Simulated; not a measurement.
Isolated molecules relaxed with PBE0-D4/def2-TZVP; ΔE leaves out vibrations. CCSD(T)/CBS adds triple-zeta CCSD(T) − MP2 to the extrapolated MP2 energy (def2 sets, frozen cores). This one scheme is used for every species. Functionals use def2-TZVPP. B3LYP here is the variant with VWN-RPA as its local correlation; programs differ in this. HSE06 is defined as in plane-wave codes. def2 core potentials past Kr. For Hf outer-core shells are correlated without core-valence functions, which leaves a few kJ/mol of doubt a bond. Each species was taken in one conformer, which may not be the lowest.

`C[O][Hf]([Cl])([N](C)C)[N](C)C` + H₂O → `C[N](C)[Hf]([OH])([Cl])[N](C)C` + CH₃OH  (formal hydrolysis of the Hf–O bond)

```csv
level,ΔE (kcal/mol),difference from CCSD(T)/CBS
LDA (SPW92),2.1,-0.7
PBE-D4,2.3,-0.5
BLYP-D4,2.5,-0.3
r2SCAN-D4,2.1,-0.7
B97M-V,2.2,-0.6
PBE0-D4,2.3,-0.5
B3LYP-D4,2.5,-0.3
r2SCANh-D4,2.1,-0.7
HSE06-D4,2.3,-0.5
BHLYP-D4,2.4,-0.4
CAM-B3LYP-D4,2.1,-0.7
ωB97X-V,1.8,-1.0
ωB97M-V,1.8,-1.0
B2PLYP,2.2,-0.6
PBE-QIDH,2.4,-0.4
PBE,1.5,-1.3
revPBE,1.4,-1.4
BLYP,1.3,-1.5
r2SCAN,1.7,-1.1
PBE0,1.5,-1.3
B3LYP,1.4,-1.4
r2SCANh,1.7,-1.1
r2SCAN0,1.6,-1.2
BHLYP,1.3,-1.5
CAM-B3LYP,1.3,-1.5
LC-ωPBE,1.2,-1.6
RPA@PBE/def2-TZVPP,3.1,0.3
MP2/def2-SVP,3.2,0.4
CCSD/def2-SVP,2.9,0.1
CCSD(T)/def2-SVP,3.2,0.4
HF/def2-TZVPP,1.1,-1.7
MP2/def2-TZVPP,3.5,0.7
SCS-MP2/def2-TZVPP,3.0,0.2
CCSD/def2-TZVPP,2.8,0.0
CCSD(T)/def2-TZVPP,3.2,0.4
HF/def2-QZVPP,1.2,-1.6
SCS-MP2/def2-QZVPP,2.8,0.0
HF/CBS(def2),1.2,-1.6
MP2/CBS(def2),3.2,0.4
CCSD/CBS(def2),2.4,-0.4
CCSD(T)/CBS,2.8,0
```

Largest T1 diagnostic among the species: 0.014.

The D4 term adds +1.1 kcal/mol with B3LYP and +0.7 kcal/mol with PBE0; it sums over pairs of atoms, weighted by their polarisabilities, and B3LYP, whose exchange is more repulsive, gets the larger term. Leaving LDA and LC-ωPBE aside and taking each functional with its dispersion term where it has one, the values spread over 0.8 kcal/mol, from ωB97X-V to BLYP-D4.

CCSD(T)/CBS has its own doubt, a few kJ/mol and more with outer-core shells, so smaller differences from it don't rank the levels.

Wall times of runs on species here (3 to 25 atoms): CCSD(T)/def2-SVP single point (4 runs), 0.15 to 12 s each on 2 to 4 threads, plus one NVIDIA H100 GPU for 2 of the runs; B3LYP-D4/def2-TZVPP single point (4 runs), 0.25 to 19 s each on 2 to 4 threads, plus one NVIDIA H100 GPU for 2 of the runs; wB97M-V/def2-TZVPP single point (4 runs), 0.55 to 18 s each on 2 to 4 threads, plus one NVIDIA H100 GPU for 2 of the runs; CCSD(T)/def2-QZVPP single point (2 runs), 1.4 to 87 s each on 2 threads. The processor was AMD EPYC 7R13 (where recorded). Some hosts and some GPUs were shared, and the program was a development build.
